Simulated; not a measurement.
All-electron atom: Ra4+ in [Xe] 4f14 5d9 6s2 6p4 7p1 (not the ground configuration). All-electron calculation, Dirac Kohn-Sham, PBE, spin-unpolarised, spherical densities, finite nucleus; open shells fill j = l - 1/2 first; Fermi nuclear charge, rms radius 5.7211 fm. Program: a radial shooting solver on a logarithmic mesh with Libxc functionals.

Unscreened Slater integrals over Kohn-Sham orbitals (eV). Large and small components are both included. Empty in this configuration: 6d3/2.

F0(7p1/2,7p1/2): 6.7614
F0(7p1/2,6p3/2): 8.1184
G2(7p1/2,6p3/2): 0.75094
F0(7p1/2,6p1/2): 8.2475
G0(7p1/2,6p1/2): 0.48862
F0(7p1/2,6s1/2): 8.3669
G1(7p1/2,6s1/2): 0.78444
F0(7p1/2,6d3/2): 7.7215
G1(7p1/2,6d3/2): 1.9148
F0(6p3/2,6p3/2): 12.730
F2(6p3/2,6p3/2): 7.0252
F0(6p3/2,6p1/2): 13.305
G2(6p3/2,6p1/2): 7.0356
F0(6p3/2,6s1/2): 13.816
G1(6p3/2,6s1/2): 8.4607
F0(6p3/2,6d3/2): 11.007
F2(6p3/2,6d3/2): 5.6596
G1(6p3/2,6d3/2): 6.5299
G3(6p3/2,6d3/2): 4.1567
F0(6p1/2,6p1/2): 14.012
F0(6p1/2,6s1/2): 14.654
G1(6p1/2,6s1/2): 10.093
F0(6p1/2,6d3/2): 11.318
G1(6p1/2,6d3/2): 5.4709
F0(6s1/2,6s1/2): 15.431
F0(6s1/2,6d3/2): 11.587
G2(6s1/2,6d3/2): 3.4186
F0(6d3/2,6d3/2): 9.9393
F2(6d3/2,6d3/2): 5.4206

The run behind this took 0.26 s of wall time on one thread of Arm Neoverse N1. The host was shared with other jobs, which can slow a run.
